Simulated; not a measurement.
Gas-phase electronic energies from the program, PBE0-D4/def2-TZVP geometries. CCSD(T)/CBS is the MP2 limit (def2-TZVPP, def2-QZVPP) plus CCSD(T) − MP2 in def2-TZVPP, frozen cores. This one scheme is used for every species. Functionals use def2-TZVPP. B3LYP here is the variant with VWN-RPA as its local correlation; programs differ in this. One conformer a species, not always the lowest.

Reaction (ligand exchange at a B–C bond): `COB(C)[SiH3]` + NH₃ → `COB(N)[SiH3]` + CH₄

`COB(C)[SiH3]`:

Cartesian coordinates in Å:
```
C 0.210 1.494 1.487
O -0.032 1.318 0.110
B -0.097 0.122 -0.513
C -0.380 0.130 -2.053
Si 0.158 -1.650 0.487
H 1.098 2.116 1.613
H 0.367 0.541 2.003
H -0.645 2.005 1.935
H -1.279 -0.454 -2.280
H -0.502 1.136 -2.460
H 0.431 -0.373 -2.593
H 1.484 -1.734 1.169
H 0.065 -2.802 -0.451
H -0.876 -1.850 1.546
```

NH₃:

Cartesian coordinates in Å:
```
N -0.022 -0.270 -0.079
H -0.543 0.345 -0.692
H -0.375 -0.122 0.859
H 0.940 0.047 -0.088
```

`COB(N)[SiH3]`:

```xyz
13

C     1.347   -1.404    0.457
O     1.350   -0.064    0.040
B     0.214    0.655   -0.201
N     0.379    1.985   -0.613
Si   -1.677   -0.076   -0.001
H     0.333   -1.801    0.575
H     1.865   -1.487    1.416
H     1.875   -2.016   -0.279
H    -0.390    2.596   -0.815
H     1.288    2.402   -0.730
H    -1.972   -0.530    1.390
H    -1.938   -1.242   -0.894
H    -2.673    0.981   -0.344
```

CH₄:

Z-matrix (Å, degrees):
```
C
H 1 1.090
H 1 1.090 2 109.5
H 1 1.090 2 109.5 3 -120.0
H 1 1.090 2 109.5 3 120.0
```

| species | B3LYP energy (Eh) |
| --- | --- |
| `COB(C)[SiH3]` | -471.33952 |
| NH₃ | -56.58862 |
| `COB(N)[SiH3]` | -487.43416 |
| CH₄ | -40.53912 |

Question: Work out ΔE.

Answer: ΔE = (-487.43416) + (-40.53912) − (-471.33952) − (-56.58862) = -0.04514 Eh = -118.5 kJ/mol. CCSD(T)/CBS gives -111.1 kJ/mol.

Largest T1 diagnostic among the species: 0.014.

In def2-TZVPP, CCSD(T) changes the Hartree–Fock value by +9.0 kJ/mol (the triples alone add +0.7 kJ/mol) and MP2 changes it by +6.4 kJ/mol.

Wall times of runs on species here (4 to 14 atoms): PBE0-D4/def2-TZVPP single point (4 runs), 0.25 to 1.9 s each on 2 to 4 threads; CCSD(T)/def2-QZVPP single point (2 runs), 4.8 to 10 s each on 2 threads; PBE0-D4/def2-TZVP vibrational analysis (3 runs), 1.7 s to 1.9 min each on 2 to 4 threads; PBE0-D4/def2-TZVP relaxation (4 runs), 0.85 to 20 s each on 2 to 4 threads; MP2/def2-QZVPP single point (2 runs), 16 to 18 s each on 4 threads; CCSD(T)/def2-TZVPP single point (4 runs), 0.55 s to 2.6 min each on 2 to 4 threads. They ran on AMD EPYC 7R13 or Intel Xeon 6975P-C (where recorded). Some hosts were shared with other jobs. The program was a development build.
